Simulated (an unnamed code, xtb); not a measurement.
System: GeBr₂ (charge 0, triplet). This is an excited triplet: at this geometry the singlet lies 2.15 eV lower at RI-MP2/CBS(aug-cc-pVTZ,aug-cc-pVQZ)+[CCSD(T)-MP2]/aug-cc-pVTZ. SMILES: [Br][Ge][Br]

Atoms: Ge1, Br2, Br3. Bonds: Ge1-Br2, Ge1-Br3.

Optimised bond lengths (Å) and angles (degrees) at several levels: GFN-FF with xtb; GFN1-xTB with xtb; B3LYP-D3(BJ)/def2-TZVP with the unnamed code. GFN-FF is a force field and takes no account of spin, so its geometry is not specific to the triplet.

| coordinate | GFN-FF | GFN1-xTB | B3LYP-D3(BJ)/def2-TZVP |
|---|---|---|---|
| Ge1-Br2 | 2.274 | 2.322 | 2.349 |
| Br2-Ge1-Br3 | 105.2 | 111.6 | 119.9 |
